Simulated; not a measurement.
The mean radii <r> (bohr) of the occupied orbitals of an atom or ion are listed with their occupations. All-electron calculation, scalar-relativistic Kohn-Sham, BLYP, spin-unpolarised, spherical densities, finite nucleus; Fermi nuclear charge, rms radius of each element as measured or else 0.836 A^(1/3) + 0.57 fm. Program: a radial shooting solver on a logarithmic mesh with Libxc functionals.

| orbital | occ. | <r> |
|---|---|---|
| 1s | 2 | 0.01087 |
| 2s | 2 | 0.04558 |
| 2p | 6 | 0.04465 |
| 3s | 2 | 0.1184 |
| 3p | 6 | 0.1262 |
| 3d | 10 | 0.1159 |
| 4s | 2 | 0.2530 |
| 4p | 6 | 0.2796 |
| 4d | 10 | 0.2886 |
| 4f | 14 | 0.2762 |
| 5s | 2 | 0.5058 |
| 5p | 6 | 0.5793 |
| 5d | 10 | 0.6615 |
| 6s | 2 | 1.079 |
| 6p | 6 | 1.358 |
| 5f | 14 | 0.8601 |
| 6d | 3 | 1.988 |

Name the element and its charge.

Answer. Z = 106, seaborgium, charge +3: Sg3+ in [Rn] 5f14 6d3. The 1s radius gives Z: for a bare nucleus <r> = (2 gamma + 1)/(2Z) with gamma = sqrt(1 - (Z/c)^2), 0.0107 bohr for Z = 106, and screening makes it slightly larger (0.01087 here). The occupations add up to 103, and the charge is Z minus that.

The run behind this took 0.21 s on one thread (processor not recorded).
